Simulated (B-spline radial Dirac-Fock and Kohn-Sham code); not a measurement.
# Neutral thorium: differential elastic cross section for electrons at 5 keV

Method: relativistic (Dirac) partial waves in the static field of the Dirac-Fock atom with Furness-McCarthy exchange, without polarisation or absorption potentials. Computed with a radial atomic solver.

| θ (°) | dσ/dΩ (Å²/sr) | Sherman function |
| --- | --- | --- |
| 0 | 220 | 0.000 |
| 1 | 172 | 0.000 |
| 2 | 95.1 | 0.000 |
| 3 | 47.4 | 0.000 |
| 5 | 14.2 | 0.000 |
| 7 | 5.52 | 0.000 |
| 10 | 1.92 | -0.001 |
| 15 | 0.579 | -0.004 |
| 20 | 0.258 | -0.007 |
| 25 | 0.138 | -0.002 |
| 30 | 0.0822 | 0.014 |
| 40 | 0.0373 | 0.048 |
| 50 | 0.0201 | 0.010 |
| 60 | 0.0129 | -0.100 |
| 70 | 0.0103 | -0.138 |
| 80 | 0.00915 | -0.039 |
| 90 | 0.00785 | 0.119 |
| 100 | 0.00581 | 0.272 |
| 110 | 0.00358 | 0.346 |
| 120 | 0.00250 | 0.054 |
| 130 | 0.00391 | -0.308 |
| 140 | 0.00839 | -0.268 |
| 150 | 0.0153 | -0.173 |
| 160 | 0.0228 | -0.100 |
| 170 | 0.0285 | -0.046 |
| 180 | 0.0307 | 0.000 |

Q: What integrated cross sections go with this distribution?

A: The total elastic cross section is 2.02 Å², the first transport cross section 0.136 Å² and the second, weighted with (3/2) sin²θ, 0.169 Å². The mean deflection is ⟨1 − cos θ⟩ = 0.0675, and 2.4 % of the collisions scatter beyond 90°.

On this grid of angles the cross section has a minimum near 120°.

Phase shifts modulo π (rad) for κ = −1 to −5: -0.516, 0.648, -0.926, 0.927, -0.034.
